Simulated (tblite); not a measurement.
C2H6B2N4.
SMILES with atom numbers: `[N:1]#[C:2][B-:3]1([C:4]#[N:5])[NH2+:6][BH2-:7][NH2+:8]1` (hydrogens: H9, H10 on N6; H11, H12 on B7; H13, H14 on N8)
Bond orders are those of one Lewis drawing.

Computed with GFN2-xTB (tblite), gas phase: Langevin dynamics at 300 K from the optimised GFN2-xTB geometry, time step 0.5 fs, friction 0.01 fs⁻¹, 2000 steps. The instantaneous temperature is 2·E(kin)/(3Nk) with all 3N coordinates.

| t (fs) | T (K) | E(pot) above start (eV) | N1≡C2 (Å) | C2–B3 (Å) | B3–C4 (Å) | C4≡N5 (Å) | B3–N6 (Å) | N6–H9 (Å) |
| --- | --- | --- | --- | --- | --- | --- | --- | --- |
| 0 | 232 | 0.000 | 1.147 | 1.554 | 1.554 | 1.147 | 1.580 | 1.014 |
| 25 | 163 | 0.246 | 1.138 | 1.616 | 1.594 | 1.144 | 1.580 | 1.011 |
| 50 | 203 | 0.304 | 1.140 | 1.549 | 1.561 | 1.131 | 1.618 | 1.054 |
| 75 | 238 | 0.361 | 1.141 | 1.556 | 1.549 | 1.150 | 1.588 | 0.973 |
| 100 | 271 | 0.291 | 1.133 | 1.547 | 1.560 | 1.154 | 1.542 | 1.047 |
| 125 | 201 | 0.371 | 1.144 | 1.552 | 1.584 | 1.148 | 1.618 | 1.003 |
| 150 | 187 | 0.516 | 1.153 | 1.587 | 1.510 | 1.143 | 1.573 | 1.027 |
| 175 | 319 | 0.353 | 1.152 | 1.560 | 1.572 | 1.161 | 1.586 | 1.046 |
| 200 | 346 | 0.480 | 1.145 | 1.569 | 1.538 | 1.143 | 1.531 | 0.984 |
| 225 | 315 | 0.575 | 1.123 | 1.559 | 1.606 | 1.128 | 1.597 | 1.058 |
| 250 | 469 | 0.409 | 1.144 | 1.568 | 1.556 | 1.151 | 1.621 | 0.965 |
| 275 | 370 | 0.655 | 1.167 | 1.570 | 1.505 | 1.154 | 1.536 | 1.088 |
| 300 | 386 | 0.568 | 1.164 | 1.577 | 1.558 | 1.158 | 1.615 | 0.947 |
| 325 | 515 | 0.375 | 1.130 | 1.575 | 1.529 | 1.134 | 1.575 | 1.079 |
| 350 | 340 | 0.743 | 1.133 | 1.514 | 1.660 | 1.121 | 1.574 | 0.988 |
| 375 | 456 | 0.505 | 1.168 | 1.564 | 1.600 | 1.146 | 1.542 | 1.023 |
| 400 | 364 | 0.570 | 1.158 | 1.548 | 1.569 | 1.163 | 1.560 | 1.009 |
| 425 | 424 | 0.376 | 1.139 | 1.519 | 1.531 | 1.143 | 1.630 | 1.012 |
| 450 | 308 | 0.458 | 1.153 | 1.565 | 1.564 | 1.127 | 1.653 | 1.022 |
| 475 | 219 | 0.428 | 1.138 | 1.540 | 1.561 | 1.142 | 1.546 | 1.025 |
| 500 | 197 | 0.325 | 1.148 | 1.559 | 1.545 | 1.151 | 1.580 | 1.014 |
| 525 | 244 | 0.280 | 1.163 | 1.565 | 1.604 | 1.150 | 1.605 | 1.011 |
| 550 | 250 | 0.328 | 1.158 | 1.562 | 1.539 | 1.149 | 1.540 | 0.997 |
| 575 | 352 | 0.309 | 1.153 | 1.593 | 1.528 | 1.160 | 1.595 | 1.026 |
| 600 | 246 | 0.365 | 1.131 | 1.534 | 1.575 | 1.143 | 1.665 | 1.006 |
| 625 | 271 | 0.379 | 1.141 | 1.547 | 1.558 | 1.121 | 1.545 | 1.018 |
| 650 | 292 | 0.432 | 1.154 | 1.532 | 1.583 | 1.141 | 1.582 | 0.997 |
| 675 | 264 | 0.517 | 1.162 | 1.601 | 1.502 | 1.170 | 1.539 | 1.023 |
| 700 | 209 | 0.436 | 1.141 | 1.566 | 1.567 | 1.163 | 1.580 | 1.021 |
| 725 | 290 | 0.465 | 1.141 | 1.558 | 1.572 | 1.120 | 1.549 | 1.003 |
| 750 | 323 | 0.506 | 1.158 | 1.565 | 1.545 | 1.135 | 1.642 | 1.008 |
| 775 | 268 | 0.490 | 1.155 | 1.518 | 1.550 | 1.168 | 1.651 | 1.025 |
| 800 | 250 | 0.505 | 1.140 | 1.591 | 1.625 | 1.153 | 1.483 | 1.016 |
| 825 | 225 | 0.564 | 1.142 | 1.615 | 1.546 | 1.160 | 1.637 | 1.034 |
| 850 | 300 | 0.455 | 1.144 | 1.551 | 1.498 | 1.148 | 1.557 | 0.995 |
| 875 | 293 | 0.487 | 1.159 | 1.523 | 1.577 | 1.127 | 1.600 | 1.020 |
| 900 | 414 | 0.343 | 1.155 | 1.595 | 1.555 | 1.136 | 1.543 | 1.035 |
| 925 | 389 | 0.526 | 1.146 | 1.533 | 1.566 | 1.165 | 1.640 | 0.995 |
| 950 | 490 | 0.539 | 1.136 | 1.546 | 1.556 | 1.175 | 1.610 | 1.054 |
| 975 | 467 | 0.491 | 1.140 | 1.602 | 1.561 | 1.144 | 1.571 | 0.983 |
| 1000 | 436 | 0.487 | 1.154 | 1.527 | 1.520 | 1.119 | 1.650 | 1.018 |

Q: From 500 fs on, how do temperature and potential energy compare with equipartition?

A: The mean temperature of these 21 frames is 308 K against the target 300 K, and the mean potential energy 0.44 eV against 36 × kT/2 = 0.47 eV for 36 classical harmonic modes. For 14 atoms in a canonical ensemble the temperature itself scatters by T·√(2/(3N)) = 65 K; here its standard deviation is 83 K. The whole run lasts only 10 friction times of 100 fs, so these averages carry a wide statistical error.

Q: What are the kinetic and total energies of the listed frame with the highest potential energy?

A: The one at 350 fs, 0.743 eV above the start. Its kinetic energy is 3NkT/2 = 0.615 eV at 340 K, so the sum is 1.36 eV; over the listed frames the sum runs from 0.42 to 1.43 eV, since the thermostat adds and removes energy.

Q: How much do the listed bonds fluctuate from 500 fs on?

A: 
| bond | at the start (Å) | mean (Å) | standard deviation (Å) |
| --- | --- | --- | --- |
| N1≡C2 | 1.147 | 1.149 | 0.009 |
| C2–B3 | 1.554 | 1.561 | 0.028 |
| B3–C4 | 1.554 | 1.556 | 0.029 |
| C4≡N5 | 1.147 | 1.148 | 0.016 |
| B3–N6 | 1.580 | 1.589 | 0.046 |
| N6–H9 | 1.014 | 1.014 | 0.016 |

The motion is classical and holds no zero-point motion.

The cost below is that of the whole dynamics run. Cost: about 29 s of CPU time on one thread; the machine was shared, so the figure is rough.
